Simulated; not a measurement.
Program: an electronic-structure code.

Input file:

```yaml
crystal:
  periodic: [false, false, false]
  atoms:
    - { symbol: Hf, position_ang: [-0.031529, -0.051938, 0.146625] }
    - { symbol: Cl, position_ang: [0.154097, 0.233765, 2.488059] }
    - { symbol: O, position_ang: [1.704914, -0.31616, -0.58139] }
    - { symbol: H, position_ang: [2.542903, -0.542856, -0.980843] }
    - { symbol: Cl, position_ang: [-1.001742, 1.858284, -0.857494] }
    - { symbol: O, position_ang: [-1.134408, -1.560254, -0.20497] }
    - { symbol: H, position_ang: [-1.605334, -2.36054, -0.430687] }
basis:
  gaussian: { orbitals: def2-SVP }
hamiltonian:
  xc: pbe0
md:
  timestep: 0.5
  n_steps: 25
  ensemble: nvt_langevin
  temperature: 1000.0
  initial_velocities: maxwell_boltzmann
  seed: 725906
  temperature_schedule: [{ n_steps: 500, end_temperature: 100.0 }]
```

Command:

```bash
$ dft run input.yaml --threads 2 --pin off --max-ram 3072MiB --backend cpu --events-out ev --progress --plain --runs-dir out
```

**Question.** Does this input run?

**Answer.** The program refused the input.

```
Error: invalid value for `md.temperature_schedule`: takes 500 steps (the sum of its n_steps), more than the run's md.n_steps: 25 — raise that, or shorten the schedule
```

Run time: the PBE0/def2-SVP dynamics run behind this (7 atoms in its input) lasted 0.05 s of wall time on 2 threads of Arm Neoverse N1. The host was shared, and the program was a development build.
